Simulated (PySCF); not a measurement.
BiBr₂ (SMILES [Br][Bi+][Br]), charge +1, singlet, at a GFN2-xTB geometry (such geometries of metal compounds can be far from the true shape) (core potentials on Bi), with bond 3-1 at 3.0 times its length.

Here is a job for PySCF.
```python
from pyscf import gto, scf

mol = gto.Mole()
mol.atom = '''
    Bi    0.671282    0.356821    0.221934
    Br   -1.134302    0.941785   -1.434148
    Br   -2.715348   -6.077522    2.279674
'''
mol.basis = 'def2-sv(p)'
mol.ecp = {'Bi': 'def2-sv(p)'}
mol.charge = 1
mol.spin = 0
mol.verbose = 4
mol.build()

mf = scf.RHF(mol)
mf.kernel()
mo_i, mo_e, stable_i, stable_e = mf.stability(internal=True, external=True, return_status=True, nroots=6, tol=1e-6)
print('internally stable:', stable_i, ' externally stable:', stable_e)
if not stable_e:
    umf = mf.to_uhf() if not hasattr(mf, 'xc') else mf.to_uks()
    umf.scf_summary = {}
    umf.kernel(umf.make_rdm1(mo_e, umf.mo_occ))
```

Problem. Give the number of basis functions at the level HF/def2-SV(P) run with PySCF.

Solution. 90

Problem. Give the total energy of the first RHF/def2-SV(P) solution, and say whether it is stable.

Solution. -5357.3354 Eh. This solution is unstable both internally and externally, so it is not the HF ground state: the UHF run started from it converges lower, at -5357.5016 Eh, with ⟨S²⟩ = 1.02.

Problem. Estimate the Mulliken (on the basis functions themselves) charges in atom order of that unstable RHF/def2-SV(P) solution.

Solution. Bi1 1.01, Br2 -0.16, Br3 0.15

Problem. What is the computed nuclear repulsion energy (HF/def2-SV(P))?

Solution. 305.5462 Eh

Problem. Estimate the HOMO-LUMO gap of the same unstable RHF/def2-SV(P) solution.

Solution. 1.87 eV. In the lower UHF solution it is 6.06 eV.
